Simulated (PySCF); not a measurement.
Removing the step error of a finite difference

System: C2H3AlCl2O2, singlet, at the geometry of the source list, atoms displaced at random by about 0.03 Å a coordinate. Level: HF/STO-3G, gradient (PySCF). Sums are taken with unrounded values, so a last digit can differ.

Central differences of the energy along y of atom 9 gave a gradient component of 0.011196 Eh/bohr at step 0.05 and 0.011505 Eh/bohr at step 0.2 (atomic units).

Q: Extrapolate to zero step.

A: The leading error of a symmetric difference goes as h², so A(h) = A0 + c h². Then c = (0.011505 - (0.011196))/(0.2² - 0.05²) = 0.00823 (atomic units) and A0 = 0.011196 - c × 0.05² = 0.011175 Eh/bohr. The analytic value from the same program and level is 0.011175 Eh/bohr: the smaller step missed it by 0.000021, the extrapolation by 0.000000.
